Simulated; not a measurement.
Reactions of C2H4BClSi (`[SiH3]C1=C(Cl)B1`).

Gas-phase electronic energies from the program, PBE0-D4/def2-TZVP geometries. CBS: MP2 limit from def2 TZ/QZ plus the TZ coupled-cluster correction, frozen cores. This one scheme is used for every species. DFT in def2-TZVPP. For Br outer-core shells are correlated without core-valence functions, which leaves a few kJ/mol of doubt a bond. Scalar relativity is left out up to krypton. Each species was taken in one conformer, which may not be the lowest.

```json
{"reaction": "`[SiH3]C1=C(Cl)B1` + `OC(O)[SiH3]` → `OC([SiH3])O[SiH3]` + `ClC1=CB1`", "PBE0-D4 (kcal/mol)": "-13.6", "r2SCAN-D4 (kcal/mol)": "-15.1", "PBE-D4 (kcal/mol)": "-12.7", "CCSD/CBS(def2) (kcal/mol)": "-15.8", "CCSD(T)/CBS(def2) (kcal/mol)": "-15.3"}
{"reaction": "`[SiH3]C1=C(Cl)B1` + `O[BH][AlH2]` → `[AlH2][BH]O[SiH3]` + `ClC1=CB1`", "PBE0-D4 (kcal/mol)": "-12.6", "r2SCAN-D4 (kcal/mol)": "-13.9", "PBE-D4 (kcal/mol)": "-11.3", "CCSD/CBS(def2) (kcal/mol)": "-15.4", "CCSD(T)/CBS(def2) (kcal/mol)": "-14.6"}
{"reaction": "`[SiH3]C1=C(Cl)B1` + `[OH][Al]([OH])[O][SiH3]` → `[OH][Al]([O][SiH3])[O][SiH3]` + `ClC1=CB1`", "PBE0-D4 (kcal/mol)": "-19.3", "r2SCAN-D4 (kcal/mol)": "-20.7", "PBE-D4 (kcal/mol)": "-17.5", "CCSD/CBS(def2) (kcal/mol)": "-21.9", "CCSD(T)/CBS(def2) (kcal/mol)": "-21.0"}
{"reaction": "`[SiH3]C1=C(Cl)B1` + `C[Si](O)(O)F` → `C[Si](O)(O)[SiH3]` + `FC1=C(Cl)B1`", "PBE0-D4 (kcal/mol)": "63.7", "r2SCAN-D4 (kcal/mol)": "66.8", "PBE-D4 (kcal/mol)": "59.9", "CCSD/CBS(def2) (kcal/mol)": "71.9", "CCSD(T)/CBS(def2) (kcal/mol)": "70.9"}
{"reaction": "`[SiH3]C1=C(Cl)B1` + `N[SiH](F)[SiH2]F` → `N[SiH](F)[SiH2][SiH3]` + `FC1=C(Cl)B1`", "PBE0-D4 (kcal/mol)": "45.3", "r2SCAN-D4 (kcal/mol)": "47.9", "PBE-D4 (kcal/mol)": "42.5", "CCSD/CBS(def2) (kcal/mol)": "54.0", "CCSD(T)/CBS(def2) (kcal/mol)": "52.9"}
{"reaction": "`[SiH3]C1=C(Cl)B1` + `[CH2]1[NH][AlH]1` → `[SiH3][N]1[CH2][AlH]1` + `ClC1=CB1`", "PBE0-D4 (kcal/mol)": "-11.2", "r2SCAN-D4 (kcal/mol)": "-11.9", "PBE-D4 (kcal/mol)": "-10.2", "CCSD/CBS(def2) (kcal/mol)": "-12.5", "CCSD(T)/CBS(def2) (kcal/mol)": "-12.2"}
{"reaction": "`[SiH3]C1=C(Cl)B1` + `NC(O)O` → `OC(O)N[SiH3]` + `ClC1=CB1`", "PBE0-D4 (kcal/mol)": "-3.6", "r2SCAN-D4 (kcal/mol)": "-4.2", "PBE-D4 (kcal/mol)": "-2.9", "CCSD/CBS(def2) (kcal/mol)": "-4.7", "CCSD(T)/CBS(def2) (kcal/mol)": "-4.4"}
{"reaction": "`[SiH3]C1=C(Cl)B1` + `OB(O)Br` → `OB(Br)O[SiH3]` + `ClC1=CB1`", "PBE0-D4 (kcal/mol)": "-15.0", "r2SCAN-D4 (kcal/mol)": "-16.6", "PBE-D4 (kcal/mol)": "-13.9", "CCSD/CBS(def2) (kcal/mol)": "-17.8", "CCSD(T)/CBS(def2) (kcal/mol)": "-17.2"}
```

Largest T1 diagnostic: 0.015, for `[CH2]1[NH][AlH]1`.

Wall times of runs on species here (6 to 13 atoms): PBE-D4/def2-TZVPP single point (19 runs), 0.7 to 8 s each on 2 to 8 threads, plus one NVIDIA H100 GPU for one of the runs; r2SCAN-D4/def2-TZVPP single point (19 runs), 1.2 to 16 s each on 2 to 8 threads, plus one NVIDIA H100 GPU for one of the runs; PBE0-D4/def2-TZVP relaxation (19 runs), 6 s to 4.7 min each on 2 to 8 threads, plus one NVIDIA H100 GPU for 4 of the runs; PBE0-D4/def2-TZVP vibrational analysis (13 runs), 17 s to 7.6 min each on 2 to 8 threads, plus one NVIDIA H100 GPU for 2 of the runs. They ran on various AMD EPYC, Arm Neoverse and Intel Xeon processors (where recorded). Some hosts and some GPUs were shared, and the program was a development build.
